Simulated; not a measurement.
Dispersion coefficients C6 (hartree bohr^6) between ground-configuration atoms and ions, from the Casimir-Polder integral (3/pi) of alpha_A(iw) alpha_B(iw). Calculated with a radial shooting solver on a logarithmic mesh with Libxc functionals: scalar-relativistic Kohn-Sham, LB94 model potential, spin-polarised, spherical densities, finite nucleus; Fermi nuclear charge, rms radius of each element as measured or else 0.836 A^(1/3) + 0.57 fm. Response by self-consistent Sternheimer equations with the Hartree and adiabatic LDA kernel, the relativistic mass of each level held fixed and spin-orbit coupling left out.

C6,Zn,Ga+,Ge2+,As3+,Se4+,Br5+,Kr6+,Rb7+,Sr8+
Zn,179.8,,,,,,,,
Ga+,108.5,67.11,,,,,,,
Ge2+,73.75,46.37,32.40,,,,,,
As3+,53.60,34.12,24.04,17.96,,,,,
Se4+,40.70,26.16,18.56,13.93,10.86,,,,
Br5+,31.88,20.65,14.74,11.12,8.695,6.983,,,
Kr6+,25.57,16.68,11.96,9.054,7.105,5.722,4.700,,
Rb7+,20.89,13.70,9.871,7.498,5.901,4.764,3.921,3.278,
Sr8+,17.32,11.43,8.261,6.294,4.966,4.018,3.314,2.775,2.353

Static polarisabilities (bohr^3): Zn ([Ar] 3d10 4s2) 28.20, Ga+ ([Ar] 3d10 4s2) 14.39, Ge2+ ([Ar] 3d10 4s2) 8.855, As3+ ([Ar] 3d10 4s2) 6.001, Se4+ ([Ar] 3d10 4s2) 4.320, Br5+ ([Ar] 3d10 4s2) 3.243, Kr6+ ([Ar] 3d10 4s2) 2.510, Rb7+ ([Ar] 3d10 4s2) 1.989, Sr8+ ([Ar] 3d10 4s2) 1.607. The combination rule 2 Ca Cb / ((alpha_b/alpha_a) Ca + (alpha_a/alpha_b) Cb) gives 108.1 for Zn-Ga+, against 108.5 from the integral.

Cost: 9 timed runs behind this needed 1.3 to 1.4 s of wall time each (median 1.3 s), on one thread (processor not recorded).
